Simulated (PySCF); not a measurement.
Family: (BN)n rings. All species are isolated molecules in the gas phase. Each species was relaxed from one start; no search for lower structures was made at this level. Multiplicities of some members were assumed.

Computed with CAM-B3LYP-D3(BJ)/def2-SVP (PySCF). 

| species | HOMO (eV) | S1 oscillator strength |
|---|---|---|
| cyclo-B5N5 | -9.60 | 0.000 |
| cyclo-B6N6 | -8.90 | [?] |
| cyclo-B8N8 | [?] | 0.000 |
| cyclo-B9N9 | [?] | 0.000 |
| cyclo-B10N10 | -8.76 | 0.000 |
| cyclo-B11N11 | -8.91 | 0.000 |
| cyclo-B12N12 | -8.71 | 0.000 |

Question: Complete the blanks.

Answer: 
- cyclo-B6N6, S1 oscillator strength: 0.000
- cyclo-B8N8, HOMO (eV): -8.82
- cyclo-B9N9, HOMO (eV): -9.04
